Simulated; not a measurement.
Species: S3+. Configuration: [Ne] 3s2 3p1.

Calculated with a radial shooting solver on a logarithmic mesh with Libxc functionals: scalar-relativistic Kohn-Sham, BLYP, spin-unpolarised, spherical densities, point nucleus.

Energy parts (eV):
| part | energy |
|---|---|
| total | -10795.951 |
| kinetic | 10839.408 |
| electron-nucleus | -25212.197 |
| Hartree | 4245.049 |
| exchange-correlation | -668.212 |

Orbitals (lengths in bohr, moments of r in powers of bohr):
| orbital | occ. | eigenvalue (eV) | <1/r> | <r> |
|---|---|---|---|---|
| 1s | 2 | -2450.632 | 15.66 | 0.09687 |
| 2s | 2 | -253.2350 | 3.070 | 0.4783 |
| 2p | 6 | -198.4021 | 2.968 | 0.4409 |
| 3s | 2 | -52.1323 | 0.9121 | 1.519 |
| 3p | 1 | -40.1887 | 0.8148 | 1.665 |
| 3d | 0 | -24.0449 | 0.6075 | 2.019 |
| 4s | 0 | -19.4735 | 0.3957 | 3.473 |

The highest occupied level is 3p at -40.189 eV. For comparison, the ionisation energy in NIST's Atomic Spectra Database is 47.22 eV (semi-empirical). In exact Kohn-Sham theory the highest level is minus the ionisation energy, but local and semilocal functionals leave it too shallow, through self-interaction and a potential that decays too fast; potentials with the right tail come closer.

Beside tabulated values, note that spin-unpolarised runs miss the spin-polarisation part of the exchange energy of open shells.

Run time: the run behind this needed 0.05 s on one thread (processor not recorded).
